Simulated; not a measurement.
CH₅AlOS, singlet: a nudged elastic band.

in.yaml

```yaml
crystal:
  periodic: [false, false, false]
  atoms:
    - {symbol: Al, position_ang: [-0.322160, -0.289778, -0.106872]}
    - {symbol: O, position_ang: [-0.501311, -1.599513, 0.958025]}
    - {symbol: S, position_ang: [-1.706200, -0.297316, -1.793213]}
    - {symbol: H, position_ang: [-2.283468, -1.440303, -1.382475]}
    - {symbol: C, position_ang: [0.990988, 1.123507, 0.110174]}
    - {symbol: H, position_ang: [0.033595, -1.727403, 1.739111]}
    - {symbol: H, position_ang: [0.884647, 1.619093, 1.079729]}
    - {symbol: H, position_ang: [0.894301, 1.885165, -0.667233]}
    - {symbol: H, position_ang: [2.009609, 0.726648, 0.062852]}
basis:
  gaussian: {orbitals: def2-SVP}
hamiltonian: {xc: pbe0, dispersion: d4}
neb:
  images: 5
  climbing: true
  max_iterations: 30
  initial_path: idpp
  spring: 500.0
  final_atoms:
    - {symbol: Al, position_ang: [-0.432780, 0.092685, -0.641529]}
    - {symbol: O, position_ang: [-0.516350, -1.565193, 0.425924]}
    - {symbol: S, position_ang: [-2.006144, -0.351337, -1.869126]}
    - {symbol: H, position_ang: [-1.336016, -1.833711, -0.062224]}
    - {symbol: C, position_ang: [1.013772, 1.162738, 0.081391]}
    - {symbol: H, position_ang: [-0.646661, -1.644049, 1.378198]}
    - {symbol: H, position_ang: [0.822050, 1.442553, 1.121662]}
    - {symbol: H, position_ang: [1.143022, 2.083276, -0.491467]}
    - {symbol: H, position_ang: [1.959108, 0.613139, 0.057272]}
```

Run by:

```bash
dft run in.yaml --threads 4 --pin off --events-out ev --progress --plain --max-ram 9574MiB
```

What the program printed:

```
Functional definition: PBE0
  name "PBE0"
  cite "Adamo & Barone, J. Chem. Phys. 110, 6158 (1999) doi:10.1063/1.478522"
  cite "Perdew, Burke & Ernzerhof, Phys. Rev. Lett. 77, 3865 (1996) doi:10.1103/PhysRevLett.77.3865"
  parent pbe
  parameter a = 0.25
  parameter kappa = 0.804
  parameter beta = 0.06672455060314922
  exchange = (1 - a)*pbe_x(kappa = kappa, mu = beta*pi^2/3) + a*exact_x
  correlation = pbe_c(beta = beta)
915 factors; integrals over basis functions are off by at most 4.0e-4 eV
mean field evaluation 1: about -20573.7885 eV, gradient 6.5e1 eV
mean field evaluation 2: about -20563.6848 eV, gradient 9.5e1 eV
mean field evaluation 4: about -20582.5193 eV, gradient 3.6e0 eV
mean field evaluation 8: about -20582.5643 eV, gradient 3.3e-2 eV
mean field -20582.56433973 eV, -756.3952881218 hartree, gradient 1.8e-5 eV, S^2 0.000000; 0 other end points of the search recorded, 0 dependent functions left out
the calculation of the forces begins
reference -20582.56436705 eV, -756.3952891257 hartree; 24, 24 occupied and 65, 65 virtual orbitals, 915 factors
917 factors; integrals over basis functions are off by at most 9.9e-4 eV
mean field evaluation 16: about -20573.6679 eV, gradient 5.8e1 eV
mean field -20581.34123197 eV, -756.3503397408 hartree, gradient 7.7e-5 eV, S^2 0.000000; 0 other end points of the search recorded, 0 dependent functions left out
the calculation of the forces begins
reference -20581.34125907 eV, -756.3503407367 hartree; 24, 24 occupied and 65, 65 virtual orbitals, 917 factors
WARN: NEB end point (image 0): max|allowed force component| = 2.730e-1 eV/Å (the criterion of neb.relax_end_points is 1.000e-2). That is over neb.f_tol: it is no minimum, so the barrier can be far off. Relax it first
WARN: NEB end point (image 6): max|allowed force component| = 2.782e-1 eV/Å (the criterion of neb.relax_end_points is 1.000e-2). That is over neb.f_tol: it is no minimum, so the barrier can be far off. Relax it first
915 factors; integrals over basis functions are off by at most 3.8e-4 eV
mean field evaluation 32: about -20562.1854 eV, gradient 9.8e1 eV
mean field -20582.19408981 eV, -756.3816816882 hartree, gradient 3.6e-5 eV, S^2 0.000000; 0 other end points of the search recorded, 0 dependent functions left out
the calculation of the forces begins
reference -20582.19411663 eV, -756.3816826737 hartree; 24, 24 occupied and 65, 65 virtual orbitals, 915 factors
915 factors; integrals over basis functions are off by at most 4.4e-4 eV
mean field -20581.38633266 eV, -756.3519971604 hartree, gradient 2.8e-5 eV, S^2 0.000000; 0 other end points of the search recorded, 0 dependent functions left out
the calculation of the forces begins
reference -20581.38635919 eV, -756.3519981356 hartree; 24, 24 occupied and 65, 65 virtual orbitals, 915 factors
915 factors; integrals over basis functions are off by at most 7.2e-4 eV
mean field evaluation 64: about -20578.9528 eV, gradient 2.5e1 eV
mean field -20580.60277297 eV, -756.3232018730 hartree, gradient 2.7e-5 eV, S^2 0.000000; 0 other end points of the search recorded, 0 dependent functions left out
the calculation of the forces begins
reference -20580.60279955 eV, -756.3232028498 hartree; 24, 24 occupied and 65, 65 virtual orbitals, 915 factors
915 factors; integrals over basis functions are off by at most 7.2e-4 eV
mean field -20580.17539373 eV, -756.3074959758 hartree, gradient 4.6e-5 eV, S^2 0.000000; 0 other end points of the search recorded, 0 dependent functions left out
the calculation of the forces begins
reference -20580.17542028 eV, -756.3074969513 hartree; 24, 24 occupied and 65, 65 virtual orbitals, 915 factors
918 factors; integrals over basis functions are off by at most 9.2e-4 eV
mean field evaluation 96: about -20580.2858 eV, gradient 1.0e1 eV
mean field -20580.52958918 eV, -756.3205124184 hartree, gradient 2.1e-5 eV, S^2 0.000000; 0 other end points of the search recorded, 0 dependent functions left out
the calculation of the forces begins
reference -20580.52961604 eV, -756.3205134054 hartree; 24, 24 occupied and 65, 65 virtual orbitals, 918 factors
NEB iter   1: max|band force component| = 3.244e0 eV/Å  barrier→ = 2.3815 eV  barrier← = 1.1561 eV  Δτ_max = 0.2000 Å  (179 SCF iters)
NEB iter   2: max|band force component| = 2.657e0 eV/Å  barrier→ = 1.6386 eV  barrier← = 0.4133 eV  Δτ_max = 0.2000 Å  (142 SCF iters)
NEB iter   3: max|band force component| = 5.586e0 eV/Å  barrier→ = 1.3533 eV  barrier← = 0.1279 eV  Δτ_max = 0.1001 Å  (142 SCF iters)
NEB iter   4: max|band force component| = 6.333e-1 eV/Å  barrier→ = 1.3127 eV  barrier← = 0.0873 eV  Δτ_max = 0.0393 Å  (139 SCF iters)
NEB iter   5: max|band force component| = 2.621e-1 eV/Å  barrier→ = 1.3000 eV  barrier← = 0.0746 eV  CI = image 5  Δτ_max = 0.1820 Å  (146 SCF iters)
NEB iter   6: max|band force component| = 4.259e-1 eV/Å  barrier→ = 1.3813 eV  barrier← = 0.1560 eV  CI = image 5  Δτ_max = 0.0918 Å  (143 SCF iters)
NEB iter   7: max|band force component| = 1.548e-1 eV/Å  barrier→ = 1.3483 eV  barrier← = 0.1230 eV  CI = image 5  Δτ_max = 0.0624 Å  (143 SCF iters)
NEB iter   8: max|band force component| = 8.641e-2 eV/Å  barrier→ = 1.3441 eV  barrier← = 0.1188 eV  CI = image 5  Δτ_max = 0.0637 Å  (142 SCF iters)
NEB iter   9: max|band force component| = 7.488e-2 eV/Å  barrier→ = 1.3426 eV  barrier← = 0.1173 eV  CI = image 5  Δτ_max = 0.0451 Å  (144 SCF iters)
NEB iter  10: max|band force component| = 8.266e-2 eV/Å  barrier→ = 1.3426 eV  barrier← = 0.1172 eV  CI = image 5  Δτ_max = 0.0226 Å  (145 SCF iters)
NEB iter  11: max|band force component| = 3.207e-2 eV/Å  barrier→ = 1.3426 eV  barrier← = 0.1172 eV  CI = image 5  CI's point: of a kind that is not told: the force calls were inconclusive, a negative curvature could not be distinguished from the path's own, the only one lies far off the path, or fixed occupations may fill a level only in part  Δτ_max = 0.0000 Å  (890 SCF iters)
Total energy: -20581.36315632 eV, -756.3511454457 hartree
Atom 0 at    -0.311707     0.108640    -0.499246 Å, force     0.003850     0.004847     0.002923 eV/Å
Atom 1 at    -0.803986    -1.552005     0.217761 Å, force    -0.004569     0.000567    -0.000500 eV/Å
Atom 2 at    -1.917473    -0.070660    -1.822988 Å, force     0.005505    -0.000040     0.003459 eV/Å
Atom 3 at    -1.628282    -1.332116    -0.601778 Å, force     0.006210     0.003135    -0.000939 eV/Å
Atom 4 at     1.211975     1.021209     0.278429 Å, force    -0.014712    -0.006373     0.005111 eV/Å
Atom 5 at    -1.120902    -1.784892     1.099657 Å, force     0.002324    -0.000568     0.001768 eV/Å
Atom 6 at     1.021888     1.270803     1.335566 Å, force     0.003020    -0.002484    -0.009915 eV/Å
Atom 7 at     1.439498     1.957394    -0.253408 Å, force     0.001434     0.000242    -0.000354 eV/Å
Atom 8 at     2.108990     0.381726     0.246105 Å, force    -0.003062     0.000675    -0.001553 eV/Å
Dipole moment:     0.476607    -0.137237     0.893100 e Å

[the SCF lines of later steps are left out]
```

The run took about 85 s on 4 CPU threads of an Intel Xeon Platinum 8488C (shared host).


The run ended normally. The spring constant of 500 eV/Å² is a hundred times the default.